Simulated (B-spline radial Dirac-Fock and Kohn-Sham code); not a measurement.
# Binding energies of U⁷⁸⁺

System: uranium as U⁷⁸⁺ in the configuration [Ne] 3s2 3p2; nuclear rms radius 5.8571 fm (A = 238).

The computed values come from an atomic code on a B-spline grid: Dirac-Fock (average of configuration) total-energy differences with a finite nucleus, the Breit interaction including its frequency dependence, and self-energy and vacuum-polarisation corrections. No correlation. Energies are counted from the vacuum level.

All terms are in eV, carry their sign (relaxation lowers the binding energy) and add up to the binding energy; ⟨r⟩ is the mean radius of the orbital in the initial state.

| subshell | −ε (Koopmans) | relaxation | Gaunt | retardation | self-energy | vacuum polarisation | binding energy | ⟨r⟩ (bohr) |
| --- | --- | --- | --- | --- | --- | --- | --- | --- |
| 1s | 123939.0 | -34.34 | -516.02 | 46.39 | -342.32 | 85.32 | 123178.1 | 0.014 |
| 2s | 29062.8 | -5.99 | -61.50 | 4.35 | -57.55 | 13.76 | 28955.9 | 0.056 |
| 2p1/2 | 28334.1 | -9.20 | -102.83 | 8.28 | -5.61 | 1.66 | 28226.4 | 0.045 |
| 2p3/2 | 24408.1 | -6.12 | -62.81 | 14.77 | -5.86 | -0.35 | 24347.7 | 0.055 |
| 3s | 11694.4 | -0.58 | -16.16 | 1.75 | -15.67 | 3.71 | ? | 0.137 |
| 3p | 10745.9 | -0.59 | -19.53 | 4.06 | -2.12 | 0.12 | 10727.9 | 0.143 |

Q: Which binding energy belongs in the row of 3s?

A: 11667.5 eV, the sum of the terms in that row (to rounding).

For the deepest level, K (1s), the Breit terms make up -0.381 % of the binding energy, QED -0.209 % and orbital relaxation -0.028 %.

Going to the tabulated ground configuration of the next ion removes an electron from M2,3 (3p), computed at 10727.9 eV. NIST lists 11410 ± 120 eV as the ionisation energy of this species (theoretical), +682.13 eV from the computed value. Where a p, d or f shell is open in either ion the computed value averages over both j values and all terms, while the table refers to the lowest levels; that difference holds spin-orbit splitting (largest in heavy or highly charged ions), term energies where several electrons share open shells, and correlation, and it can reach 10 % or more.
